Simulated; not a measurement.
`O[CH2][ZnH]`. Charge 0, multiplicity 1.

| atom | x (Å) | y (Å) | z (Å) |
| --- | --- | --- | --- |
| O1 | 1.390 | 0.584 | -0.006 |
| C2 | 0.256 | -0.085 | 0.561 |
| Zn3 | -1.116 | -0.540 | -0.785 |
| H4 | 1.117 | 1.462 | -0.278 |
| H5 | -0.144 | 0.475 | 1.416 |
| H6 | 0.647 | -1.017 | 0.979 |
| H7 | -2.148 | -0.879 | -1.887 |

(1) List the harmonic frequencies (cm⁻¹, unscaled) at PBE0-D4/def2-TZVP. (Best estimate.)

(2) Is this a minimum?

(3) Give the ideal-gas thermochemistry at 298.15 K and 1 bar (rigid rotor, harmonic oscillator; point group C1, symmetry number 1).

(4) And at 400, 500, 600, 800 and 1000 K?

Answers

(1) Computed: 165, 273, 406, 451, 566, 676, 1027, 1129, 1244, 1373, 1462, 1878, 3006, 3079, 3883.

(2) Yes, all 15 modes are real.

(3) Zero-point energy 123.3 kJ/mol; H(298) − E = 138.6 kJ/mol; entropy 295.4 J/(mol·K), of which translation 166.0, rotation 100.7, vibration 28.7; G(298) − E = 50.5 kJ/mol.

(4) 
```tsv
T (K)	H − E (kJ/mol)	S (J/mol/K)	G − E (kJ/mol)
400	146.6	318.4	19.2
500	155.5	338.3	-13.7
600	165.3	356.2	-48.4
800	187.0	387.3	-122.8
1000	210.8	413.8	-203.0
```

Wall times of runs on this molecule (7 atoms): PBE0-D4/def2-TZVP relaxation, 22 s; PBE0-D4/def2-TZVP vibrational analysis, 85 s. They ran on 2 threads of Arm Neoverse V1. The hosts were shared, so the times are rough. The program was a development build.
